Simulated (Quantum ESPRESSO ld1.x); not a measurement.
The numbers below are computed, except where a source is named.
Problem. The table gives one normalised radial function P(r) = r R(r) of At0.8+ in [Ar] 3d10 4s(up 1, down 0.2) 4p6 4d10 4f14 5s2 5p6 5d10 6s2 6p5 (r in bohr). Code: ld1.x of Quantum ESPRESSO 7.5. Model: scalar-relativistic Kohn-Sham, LDA (Slater exchange, VWN5 correlation), spin-polarised, spherical densities, point nucleus; open shells are filled with parallel spins first (spin-orbit coupling, left out, can overturn this in heavy ions).

r,P
0.001976,0.0001
0.002657,0.0002
0.003601,0.0005
0.00488,0.0010
0.006561,0.0023
0.008892,0.0050
0.01205,0.0109
0.01633,0.0231
0.02196,0.0462
0.02976,0.0896
0.04033,0.1615
0.05422,0.2593
0.07349,0.3636
0.09959,0.4020
0.1339,0.2782
0.1815,-0.0583
0.2459,-0.4559
0.3307,-0.5715
0.4481,-0.1791
0.6073,0.5316
0.8166,1.0339
1.107,1.0353
1.5,0.6686
2.016,0.2972
2.733,0.0841
3.704,0.0140
4.98,0.0013
6.749,0.0000

Which n and l does it have? It may be an empty orbital.

Solution. n = 5, l = 2: the number of nodes gives n - l - 1 = 2, the rise at small r (about r^(l+1), flatter next to the nucleus through relativity) gives l, and the extent must fit the shell. The curve is that of 5d down; the table hardly tells the two spins apart. 5d down: eigenvalue -52.300 eV, 2 radial nodes at r = 0.174, 0.486 bohr, <r> = 1.09 bohr, 90 % of the charge inside 1.61 bohr.

The calculation behind this took 1 s of wall time on one thread (processor not recorded).
